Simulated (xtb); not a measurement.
xtb input (GFN2-xTB):

```bash
xtb mol.xyz --gfn 2 --sp --chrg 1 --uhf 0
```
mol.xyz:
```
2

Zn    -0.00000000    -0.00000000    -1.19207630
Br     0.00000000     0.00000000     1.02177969
```

Output:

```
           -------------------------------------------------
          |                Calculation Setup                |
           -------------------------------------------------

           -------------------------------------------------
          |                 G F N 2 - x T B                 |
           -------------------------------------------------

        Reference                      10.1021/acs.jctc.8b01176
      * Hamiltonian:
        H0-scaling (s, p, d)           1.850000    2.230000    2.230000
        zeta-weighting                 0.500000
      * Dispersion:
        s8                             2.700000
        a1                             0.520000
        a2                             5.000000
        s9                             5.000000
      * Repulsion:
        kExp                           1.500000    1.000000
        rExp                           1.000000
      * Coulomb:
        alpha                          2.000000
        third order                    shell-resolved
        anisotropic                    true
        a3                             3.000000
        a5                             4.000000
        cn-shift                       1.200000
        cn-exp                         4.000000
        max-rad                        5.000000

          ...................................................
          :                      SETUP                      :
          :.................................................:
          :  # basis functions                  14          :
          :  # atomic orbitals                  13          :
          :  # shells                            5          :
          :  # electrons                         8          :
          :  max. iterations                   250          :
          :  Hamiltonian                  GFN2-xTB          :
          :  restarted?                      false          :
          :  GBSA solvation                  false          :
          :  PC potential                    false          :
          :  electronic temp.          300.0000000     K    :
          :  accuracy                    1.0000000          :
          :  -> integral cutoff          0.2500000E+02      :
          :  -> integral neglect         0.1000000E-07      :
          :  -> SCF convergence          0.1000000E-05 Eh   :
          :  -> wf. convergence          0.1000000E-03 e    :
          :  Broyden damping             0.4000000          :
          :  net charge                          1          :
          :  unpaired electrons                  0          :
          ...................................................

 iter      E             dE          RMSdq      gap      omega  full diag
   1     -4.0244352 -0.402444E+01  0.312E+01    1.37       0.0  T
   2     -3.7259155  0.298520E+00  0.122E+01    3.62       1.0  T
   3     -3.6652125  0.607030E-01  0.267E+01    0.74       1.0  T
   4     -4.0707346 -0.405522E+00  0.809E+00    1.05       1.0  T
   5     -4.1090427 -0.383080E-01  0.472E+00    1.20       1.0  T
   6     -4.1228140 -0.137713E-01  0.239E+00    1.33       1.0  T
   7     -4.1263167 -0.350275E-02  0.277E+00    1.53       1.0  T
   8     -4.1254836  0.833107E-03  0.138E+00    1.61       1.0  T
   9     -4.1254307  0.529052E-04  0.126E+00    1.60       1.0  T
  10     -4.1265281 -0.109739E-02  0.429E-01    1.54       1.0  T
  11     -4.1266554 -0.127278E-03  0.221E-01    1.53       1.0  T
  12     -4.1266779 -0.225045E-04  0.104E-01    1.52       1.0  T
  13     -4.1266864 -0.853997E-05  0.153E-03    1.52      46.3  T
  14     -4.1266864 -0.212840E-09  0.153E-04    1.52     462.1  T
  15     -4.1266864  0.609548E-10  0.322E-04    1.52     219.7  T

   *** convergence criteria satisfied after 15 iterations ***

         #    Occupation            Energy/Eh            Energy/eV
      -------------------------------------------------------------
         1        2.0000           -1.1223420             -30.5405
         2        2.0000           -0.8430678             -22.9410
         3        2.0000           -0.7533201             -20.4989
         4        2.0000           -0.7533201             -20.4989 (HOMO)
         5                         -0.6975831             -18.9822 (LUMO)
         6                         -0.4161304             -11.3235
         7                         -0.4161304             -11.3235
         8                         -0.2763357              -7.5195
         9                         -0.2763357              -7.5195
       ...                                ...                  ...
        13                          0.4353955              11.8477
      -------------------------------------------------------------
                  HL-Gap            0.0557370 Eh            1.5167 eV
             Fermi-level           -0.7251351 Eh          -19.7319 eV

 SCC (total)                   0 d,  0 h,  0 min,  0.002 sec
 SCC setup                      ...        0 min,  0.000 sec (  4.922%)
 Dispersion                     ...        0 min,  0.000 sec (  1.543%)
 classical contributions        ...        0 min,  0.000 sec (  1.022%)
 integral evaluation            ...        0 min,  0.000 sec ( 14.335%)
 iterations                     ...        0 min,  0.001 sec ( 63.910%)
 molecular gradient             ...        0 min,  0.000 sec ( 10.405%)
 printout                       ...        0 min,  0.000 sec (  3.441%)

         :::::::::::::::::::::::::::::::::::::::::::::::::::::
         ::                     SUMMARY                     ::
         :::::::::::::::::::::::::::::::::::::::::::::::::::::
         :: total energy              -4.121878928394 Eh    ::
         :: gradient norm              0.012491123571 Eh/a0 ::
         :: HOMO-LUMO gap              1.516680943268 eV    ::
         ::.................................................::
         :: SCC energy                -4.126686399612 Eh    ::
         :: -> isotropic ES            0.211253006833 Eh    ::
         :: -> anisotropic ES         -0.001828317266 Eh    ::
         :: -> anisotropic XC         -0.005090618361 Eh    ::
         :: -> dispersion             -0.000984771639 Eh    ::
         :: repulsion energy           0.004807471218 Eh    ::
         :: add. restraining           0.000000000000 Eh    ::
         :: total charge               1.000000000000 e     ::
         :::::::::::::::::::::::::::::::::::::::::::::::::::::

           -------------------------------------------------
          |                Property Printout                |
           -------------------------------------------------

    * Orbital Energies and Occupations

         #    Occupation            Energy/Eh            Energy/eV
      -------------------------------------------------------------
         1        2.0000           -1.1223420             -30.5405
         2        2.0000           -0.8430678             -22.9410
         3        2.0000           -0.7533201             -20.4989
         4        2.0000           -0.7533201             -20.4989 (HOMO)
         5                         -0.6975831             -18.9822 (LUMO)
         6                         -0.4161304             -11.3235
         7                         -0.4161304             -11.3235
         8                         -0.2763357              -7.5195
         9                         -0.2763357              -7.5195
        10                         -0.2758522              -7.5063
        11                         -0.2644770              -7.1968
        12                         -0.2644770              -7.1968
        13                          0.4353955              11.8477
      -------------------------------------------------------------
Note: The following floating-point exceptions are signalling: IEEE_DENORMAL
normal termination of xtb
                  HL-Gap            0.0557370 Eh            1.5167 eV
             Fermi-level           -0.7251351 Eh          -19.7319 eV

     #   Z          covCN         q      C6AA      α(0)
     1  30 Zn       0.798     0.526   286.778    40.107
     2  35 Br       0.798     0.474   172.135    21.153

 Mol. C6AA /au·bohr⁶  :        878.133229
 Mol. C8AA /au·bohr⁸  :      62680.937148
 Mol. α(0) /au        :         61.259825

Wiberg/Mayer (AO) data.
largest (>0.10) Wiberg bond orders for each atom

 ---------------------------------------------------------------------------
     #   Z sym  total        # sym  WBO       # sym  WBO       # sym  WBO
 ---------------------------------------------------------------------------
     1  30 Zn   1.541 --     2 Br   1.541
     2  35 Br   1.541 --     1 Zn   1.541
 ---------------------------------------------------------------------------

Topologies differ in total number of bonds
Writing topology from bond orders to xtbtopo.mol

molecular dipole:
                 x           y           z       tot (Debye)
 q only:        0.000       0.000      -0.268
   full:        0.000      -0.000      -1.982       5.038
molecular quadrupole (traceless):
                xx          xy          yy          xz          yz          zz
 q only:       -2.218       0.000      -2.218       0.000       0.000       4.436
  q+dip:       -2.072       0.000      -2.072       0.000      -0.000       4.144
   full:       -1.573      -0.000      -1.573       0.000      -0.000       3.145

           -------------------------------------------------
          | TOTAL ENERGY               -4.121878928394 Eh   |
          | GRADIENT NORM               0.012491123571 Eh/α |
          | HOMO-LUMO GAP               1.516680943268 eV   |
           -------------------------------------------------

------------------------------------------------------------------------
------------------------------------------------------------------------
 total:
 SCF:
```
